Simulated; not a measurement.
The gradient vanishes at this geometry of SnCl3 (point group C3v).

```xyz
4

Sn     0.1190     0.5460     0.2919
Cl     2.1255    -0.4595    -0.4609
Cl    -0.9607    -0.9711     1.7536
Cl    -1.2838     0.8845    -1.5847
```
Charge 0, spin multiplicity 2.

Minimum or saddle, according to PBE/def2-TZVP with def2 ECPs, unrestricted?

Minimum. Harmonic wavenumbers (cm⁻¹): 89, 89, 106, 316, 339, 339. At this point <S²> = 0.75. Spin–orbit coupling is left out, which matters for heavy atoms.
